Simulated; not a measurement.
Ti+, 21 electrons, occupied as [Ar] 3d1.5 4s1 4p0.5 (fractional occupations, a model configuration).

Calculated with a radial shooting solver on a logarithmic mesh with Libxc functionals: non-relativistic Kohn-Sham, PBE, spin-polarised, spherical densities, point nucleus; open shells are filled with parallel spins first.

Energy parts (hartree):
| part | energy |
|---|---|
| total | -848.75347 |
| kinetic | 848.00951 |
| electron-nucleus | -2002.56044 |
| Hartree | 347.22225 |
| exchange-correlation | -41.42481 |

Orbitals (lengths in bohr, moments of r in powers of bohr; r(90%) holds 90 % of the orbital's charge):
orbital,occ.,eigenvalue (hartree),r(90%)
1s up,1,-178.1301,0.125
1s down,1,-178.1285,0.125
2s up,1,-19.91957,0.509
2s down,1,-19.90049,0.508
2p up,3,-16.70192,0.478
2p down,3,-16.68676,0.478
3s up,1,-2.68247,1.51
3s down,1,-2.62252,1.51
3p up,3,-1.83226,1.66
3p down,3,-1.77189,1.65
3d up,1.5,-0.54604,2.43
3d down,0,-0.48219,2.39
4s up,1,-0.44170,4.47
4p up,0.5,-0.29265,5.44

The highest occupied level is 4p up at -7.963 eV. The configuration is held as typed, so some empty levels lie below it. The density falls to 0.001 e/bohr^3 at r = 4.42 bohr. Virial ratio -V/T = 2.00088.

The run behind this needed 0.09 s on one thread (processor not recorded).
